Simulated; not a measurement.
Mn(tmeda)(tfac)2 (C₁₆H₂₄F₆MnN₂O₄). Charge 0, multiplicity 6. Geometry PBE-D4/def2-SVP, basis def2-TZVP.

```json
{"run": "A", "HOMO (eV)": "-3.82", "LUMO (eV)": "-2.60"}
{"run": "B", "HOMO (eV)": "-4.21", "LUMO (eV)": "-2.43"}
{"run": "C", "HOMO (eV)": "-6.98", "LUMO (eV)": "-0.65"}
{"run": "D", "HOMO (eV)": "-5.68", "LUMO (eV)": "-1.70"}
{"run": "E", "HOMO (eV)": "-9.02", "LUMO (eV)": "2.11"}
```

Single mean-field runs in def2-TZVP are fitted with def2-universal-jkfit.

HOMO and LUMO are taken over both spins.

Question: The runs used CAM-B3LYP, HF, PBE, PBE0, r2SCAN. Estimate which is which.

Answer: A PBE (0 % exact exchange); B r2SCAN (0 % exact exchange); C CAM-B3LYP (range-separated); D PBE0 (25 % exact exchange); E HF (100 % exact exchange). Exact exchange lowers occupied and raises empty levels; among semilocal functionals meta-GGAs tend to open the gap a little, and such runs are hard to tell apart. The gap grows from 1.21 eV (PBE) to 11.14 eV (HF).

Time and hardware: 5 timed runs behind this (inputs of 53 atoms) took 10 to 15 s of wall time each (median 11 s), on one NVIDIA H100 GPU, with 4 threads of AMD EPYC 7R13. Among them: PBE-D4/def2-TZVP single point, 11 s. The hosts and some GPUs were shared with other jobs. The program was a development build.
